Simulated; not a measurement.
**Which method gave which barrier?**

Saddle point of CH$_{5}$GaS$_{2}$, closed shell (CH₅GaS₂ ([CH3][Ga]([SH])[SH]) → CH₃GaS ([CH3][Ga][S]) + H₂S; bonds formed: S2–H4; bonds broken: Ga1–S2, S3–H4), PBE0-D4/def2-TZVP structure:

```xyz
9
angstrom
Ga 0.4894 -0.4293 -0.2105
S -0.7609 1.2152 -1.6857
S 1.1399 -1.4127 -1.9341
H 0.0226 0.0890 -2.3166
C 0.2838 -0.0473 1.6824
H -1.8931 0.4923 -1.6609
H 0.5861 0.9821 1.8808
H -0.7633 -0.1627 1.9680
H 0.8956 -0.7266 2.2766
```

Computed with an electronic-structure code (basis: def2-TZVPP, with def2-QZVPP for the basis limit); correlated methods freeze the cores. Filled d shells of the heavier atoms are correlated. The def2 sets are not built for correlating such inner shells, so the correlated values are less sure here. Extrapolation: Hartree–Fock as exp(−7.88 √X), correlation as X^−2.97. Four methods, as single points on the PBE0-D4 structures, gave these electronic barriers from the start structure: 1.373, 1.455, 1.668, 2.189 eV.

Problem. The methods were, in alphabetical order, BLYP-D4, CCSD(T), HF, r2SCAN-D4. Which gave which? (Judge from chemistry; the calculation decides.)

Solution. Computed: BLYP-D4 1.373; r2SCAN-D4 1.455; CCSD(T) 1.668; HF 2.189 eV. For comparison, CCSD(T) at an estimated basis limit (MP2 extrapolated from triple and quadruple zeta, plus CCSD(T) − MP2 in triple zeta) gives 1.618 eV.

No T1 diagnostic of these runs exceeds 0.016.

Labels in which every atom is bracketed show which atoms are joined, not bond orders.

For scale, one of the runs: CCSD(T)/def2-TZVPP, 233 basis functions, launched by `dft run in.yaml --threads 4 --pin off --events-out ev --progress --plain --max-ram 9574MiB`. Hardware: 4 CPU threads of an Intel Xeon, shared host. Wall time 2.7 min; peak host memory 3.8 GiB.
